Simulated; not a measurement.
Reactions of Cl2H4OSi2, SMILES `O[SiH2][SiH](Cl)Cl`.

Computed with an electronic-structure code on PBE0-D4/def2-TZVP structures; ΔE is electronic, products minus reactants. CCSD(T)/CBS is the MP2 limit (def2-TZVPP, def2-QZVPP) plus CCSD(T) − MP2 in def2-TZVPP, frozen cores. This one scheme is used for every species. For Ga outer-core shells are correlated without core-valence functions, which leaves a few kJ/mol of doubt a bond. Scalar relativity is left out up to krypton. One conformer a species, not always the lowest.

**Question.** Order these by ΔE at CCSD(T)/CBS, lowest first. (Estimate.)
A. `O[SiH2][SiH](Cl)Cl` + `C[Si](O)(F)F` → `O[SiH2]C[Si](O)(F)F` + `Cl[SiH2]Cl`
B. `O[SiH2][SiH](Cl)Cl` + `S[SiH2]Cl` → `Cl[SiH2]S[SiH](Cl)Cl` + `O[SiH3]`
C. `O[SiH2][SiH](Cl)Cl` + HCl → `Cl[SiH](Cl)Cl` + `O[SiH3]`
D. `O[SiH2][SiH](Cl)Cl` + `N[SiH](O)O` → `O[SiH2]N[SiH](O)O` + `Cl[SiH2]Cl`
E. `O[SiH2][SiH](Cl)Cl` + `OCF` → `O[SiH2]OCF` + `Cl[SiH2]Cl`
F. `O[SiH2][SiH](Cl)Cl` + `[NH2][GaH][OH]` → `[NH2][GaH][O][SiH2]O` + `Cl[SiH2]Cl`

**Answer.** F (-142.4 kJ/mol), E (-111.3 kJ/mol), C (-100.9 kJ/mol), D (-88.5 kJ/mol), B (-70.2 kJ/mol), A (-23.5 kJ/mol).

Largest T1 diagnostic: 0.014, for `[NH2][GaH][OH]`.

Wall-clock times of runs on species here: PBE0-D4/def2-TZVP vibrational analysis (11 runs), 1.5 s to 2.4 min each. They ran on 2 to 4 threads of various AMD EPYC and Arm Neoverse processors (where recorded), plus one NVIDIA H100 GPU for one of the runs. Some shared hosts and GPUs; development build.
